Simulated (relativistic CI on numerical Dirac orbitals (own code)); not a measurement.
Calculated levels, Md73+

Computed by Dirac-Coulomb-Breit CI, separate exchange-only KLI orbitals for each configuration, QED by a radiative potential, unscaled Slater integrals (own radial code, finite nucleus).

Configurations in the expansion (outside the closed core [Ne]): 3s2 3p6 3d10, 3s2 3p6 3d9 4s, 3s2 3p6 3d9 4p, 3s2 3p6 3d9 4d, 3s2 3p5 3d10 4s, 3s2 3p6 3d9 4f, 3s2 3p6 3d8 4s2, 3s2 3p5 3d10 4p, 3s2 3p6 3d8 4s 4p, 3s2 3p5 3d10 4d, 3s2 3p6 3d9 5s, 3s2 3p6 3d8 4s 4d, 3s2 3p6 3d8 4p2, 3s2 3p5 3d10 4f, 3s2 3p5 3d9 4s2, 3s 3p6 3d10 4s, 3s2 3p6 3d9 5p, 3s2 3p6 3d8 4p 4d, 3s2 3p6 3d9 5d, 3s2 3p5 3d9 4s 4p, 3s2 3p6 3d9 5f, 3s2 3p6 3d9 5g, 3s 3p6 3d10 4p, 3s2 3p6 3d8 4d2, 3s2 3p5 3d9 4s 4d, 3s2 3p5 3d9 4p2, 3s2 3p4 3d10 4s2, 3s 3p6 3d9 4s2, 3s 3p6 3d10 4d, 3s2 3p6 3d9 6s, 3s2 3p5 3d10 5s, 3s2 3p5 3d9 4p 4d, 3s2 3p6 3d9 6p, 3s2 3p5 3d10 5p, 3s2 3p6 3d9 6d, 3s2 3p4 3d10 4s 4p. Levels of other configurations are missing.

```tsv
No.	Configuration	Term	J	E (Ry)	%	Next component (%)	Landé g
1	3s2 3p6 3d10	1S	0	0.000	100		
2	3s2 3p6 3d9 4s	3D	3	241.244	100		1.312
3	3s2 3p6 3d9 4s	1D	2	241.481	59	41 3D	1.044
4	3s2 3p6 3d9 4p	3P°	2	253.893	49	35 3D°	1.271
5	3s2 3p6 3d9 4p	3F°	3	253.990	45	33 1F°	1.088
6	3s2 3p6 3d9 4s	3D	1	262.825	100		0.472
7	3s2 3p6 3d9 4s	3D	2	262.953	59	41 1D	1.076
8	3s2 3p6 3d9 4p	3F°	2	275.420	75	19 1D°	0.742
9	3s2 3p6 3d9 4p	3D°	1	275.877	50	32 1P°	0.812
10	3s2 3p6 3d9 4p	3F°	4	294.072	100		1.232
11	3s2 3p6 3d9 4p	1D°	2	294.231	47	40 3P°	1.189
12	3s2 3p6 3d9 4p	1P°	1	294.356	60	31 3P°	1.082
13	3s2 3p6 3d9 4p	3D°	3	294.672	71	27 1F°	1.220
14	3s2 3p5 3d10 4s	3P°	2	306.412	99	1 3s2 3p6 3d9 4p 1D°	1.474
15	3s2 3p5 3d10 4s	1P°	1	306.839	65	33 3P°	1.137
16	3s2 3p6 3d9 4d	3P	1	310.914	46	35 3S	1.520
17	3s2 3p6 3d9 4d	3G	4	311.644	51	40 1G	1.029
18	3s2 3p6 3d9 4d	3D	2	311.740	49	27 3P	1.159
19	3s2 3p6 3d9 4d	3F	3	312.121	49	23 1F	1.067
20	3s2 3p6 3d9 4p	3P°	0	315.338	100		
21	3s2 3p6 3d9 4p	3F°	3	315.812	53	40 1F°	1.049
22	3s2 3p6 3d9 4p	3P°	1	315.828	51	41 3D°	1.033
23	3s2 3p6 3d9 4p	3D°	2	316.163	53	20 1D°	1.050
24	3s2 3p6 3d9 4d	1P	1	319.076	40	15 3D	1.204
25	3s2 3p5 3d10 4p	3D	2	319.281	49	33 1D	1.140
26	3s2 3p6 3d9 4d	3G	5	319.395	100		1.183
27	3s2 3p5 3d10 4p	3P	1	319.495	32	18 3S	1.430
28	3s2 3p6 3d9 4d	3D	3	319.890	61	36 1F	1.181
29	3s2 3p6 3d9 4d	1D	2	320.047	48	44 3P	1.176
30	3s2 3p6 3d9 4d	3F	4	320.101	80	20 1G	1.184
31	3s2 3p6 3d9 4d	3P	0	323.002	66	33 1S	
32	3s2 3p6 3d9 4d	3G	3	333.140	82	16 1F	0.780
33	3s2 3p6 3d9 4d	3D	1	333.155	55	37 1P	0.793
34	3s2 3p6 3d9 4d	3F	2	333.859	66	29 1D	0.783
35	3s2 3p6 3d9 4f	3P°	0	336.562	100		
36	3s2 3p6 3d9 4f	3P°	1	337.003	66	34 3D°	1.144
37	3s2 3p6 3d9 4d	1S	0	337.153	65	33 3P	
38	3s2 3p6 3d9 4f	3H°	5	337.319	52	44 1H°	1.009
39	3s2 3p6 3d9 4f	3D°	2	337.570	54	27 3F°	1.048
40	3s2 3p6 3d9 4f	3F°	3	337.908	54	18 3G°	1.036
41	3s2 3p6 3d9 4f	3G°	4	337.989	51	27 1G°	1.014
42	3s2 3p6 3d9 4f	3H°	6	339.641	100		1.151
43	3s2 3p6 3d9 4f	1D°	2	339.836	54	29 3P°	1.104
44	3s2 3p6 3d9 4f	3F°	4	340.370	65	32 1G°	1.145
45	3s2 3p6 3d9 4f	3G°	5	340.544	83	16 1H°	1.151
46	3s2 3p6 3d9 4f	1F°	3	340.623	47	45 3D°	1.121
47	3s2 3p6 3d9 4d	3P	1	340.851	51	29 3S	1.469
48	3s2 3p6 3d9 4d	3G	4	341.154	49	40 1G	1.035
49	3s2 3p6 3d9 4d	3D	2	341.398	50	24 3P	1.148
50	3s2 3p6 3d9 4d	3F	3	341.600	50	25 1F	1.070
51	3s2 3p6 3d9 4f	1P°	1	342.894	44	35 3D°	0.931
52	3s2 3p6 3d9 4f	3H°	4	358.868	84	13 1G°	0.817
53	3s2 3p6 3d9 4f	3F°	2	359.185	52	37 1D°	0.863
54	3s2 3p5 3d10 4p	3D	3	359.212	100		1.315
55	3s2 3p5 3d10 4p	1P	1	359.240	56	36 3S	1.310
56	3s2 3p6 3d9 4f	3G°	3	359.768	70	25 1F°	0.821
57	3s2 3p5 3d10 4p	3P	2	359.818	67	33 1D	1.316
58	3s2 3p6 3d9 4f	3P°	2	361.214	49	38 3D°	1.278
59	3s2 3p6 3d9 4f	3H°	5	361.542	47	40 1H°	1.026
60	3s2 3p6 3d9 4f	1P°	1	361.599	55	31 3D°	0.914
61	3s2 3p6 3d9 4f	3F°	3	361.940	42	36 3D°	1.134
62	3s2 3p6 3d9 4f	3G°	4	362.087	46	28 1G°	1.064
63	3s2 3p5 3d10 4p	1S	0	362.187	63	35 3P	
64	3s2 3p5 3d10 4d	3P°	0	376.373	100		
65	3s2 3p5 3d10 4d	3P°	1	376.862	57	38 3D°	1.081
66	3s2 3p5 3d10 4d	3F°	3	376.905	53	40 1F°	1.047
67	3s2 3p5 3d10 4d	3D°	2	377.298	54	19 1D°	1.054
68	3s2 3p5 3d10 4d	3F°	4	384.685	100		1.234
69	3s2 3p5 3d10 4d	1P°	1	384.941	62	26 3P°	1.069
70	3s2 3p5 3d10 4d	1D°	2	384.944	47	42 3P°	1.195
```

Energies count from the lowest computed level; ° marks odd parity.

The mean weight of the leading LS term, summed over parents, in these 70 levels is 64 %, and that of the leading jj configuration (from the same eigenvectors) 98 %, so jj coupling describes them better and the LS labels are nominal.

At this charge energies of transitions that change n are usually good to better than 1 %, and those within a shell (Δn = 0) to a few per cent.

LS names give the leading component of a level, which can be under half, so a name can repeat, a term be missing and a line seem to break the LS rules.

Cost: the run behind this needed 5 s (wall time) on one thread (processor not recorded).
